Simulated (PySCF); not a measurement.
# Static response to an electric field

Species: C₅H₁₀B₂Cl₂.
SMILES with atom numbers: `[Cl:1][B:2]([Cl:3])[C@@H:4]1[BH:5][CH2:6][CH2:7][CH2:8][CH2:9]1` (hydrogens: H10 on C4; H11 on B5; H12, H13 on C6; H14, H15 on C7; H16, H17 on C8; H18, H19 on C9)

Geometry (PBE0-D3(BJ)/def2-SVP, Å), atoms numbered from 1 in this order:
```
atom  x, y, z in Å
Cl1    4.453    0.820    2.663
B2     4.743    1.066    0.945
Cl3    6.265    1.824    0.497
C4     3.697    0.643   -0.129
B5     3.115    1.989   -0.711
C6     1.612    2.352   -0.505
C7     0.695    1.207   -0.080
C8     1.382    0.255    0.893
C9     2.632   -0.383    0.293
H10    4.342    0.280   -0.956
H11    3.862    2.769   -1.259
H12    1.208    2.933   -1.351
H13    1.687    3.104    0.315
H14   -0.238    1.594    0.362
H15    0.389    0.638   -0.977
H16    0.681   -0.536    1.204
H17    1.656    0.799    1.814
H18    2.334   -0.963   -0.597
H19    3.053   -1.111    1.005
```

Level: PBE0/def2-SVPD (PySCF), static field, nuclei fixed, core orbitals frozen in the response. The polarisability tensor in these axes (au):

```
x   124.32   5.68   2.88
y     5.68  98.27  -7.92
z     2.88  -7.92 105.72
```

Problem. What are the eigenvalues, a third of the trace, and Δα (Δα² = ½Σ(αi − αj)² over the three pairs)?

Solution. Principal values 92.00, 110.72 and 125.59 au; mean 109.43 au = 16.22 Å³ = 18.04 × 10⁻⁴⁰ C²·m²/J; Δα = 29.15 au (27 % of the mean).

Problem. What is the dipole moment, and where does it point?

Solution. (-1.69, -0.61, -0.99) D, 2.05 D in size, pointing from the negative to the positive side. Measured along this direction, the outermost atoms are Cl3 at the negative end and H15 at the positive end.

Problem. Refractivity n − 1 of an ideal gas of it at 350 K and 1 atm, from the electronic α?

Solution. N = p/kT = 2.0968 × 10¹⁹ cm⁻³, so n − 1 = 2π × N × 16.22 × 10⁻²⁴ cm³ = 2137 × 10⁻⁶ at long wavelengths.

Problem. Rayleigh depolarisation ratio (linearly polarised light, static tensor)?

Solution. ρ = 3Δα²/(45ᾱ² + 4Δα²) = 2549.5/(538915 + 3399.3) = 0.0047.

Problem. Molar refractivity from α?

Solution. Lorentz–Lorenz: R = (4π/3)N_A α = 2.5225 cm³/(mol·Å³) × 16.22 Å³ = 40.9 cm³/mol, in the limit of long wavelengths.

Problem. Find the Langevin capture rate constant for NO+ (29.998 u) meeting this molecule (162.035 u), k = 2.342 × 10⁻⁹ cm³/s × √(α in Å³ / reduced mass in u).

Solution. The reduced mass is 25.31 u, so k = 1.87 × 10⁻⁹ cm³/s. The formula leaves out the permanent dipole, which adds to the capture rate.

Geometry: PBE0-D3(BJ)/def2-SVP, one conformer, isolated molecule.

The run behind these numbers computed excited states and ΔSCF ions as well. Time: 16 min of wall time; peak memory 1.1 GiB. Hardware: one thread of an Arm Neoverse N1, on a shared host.
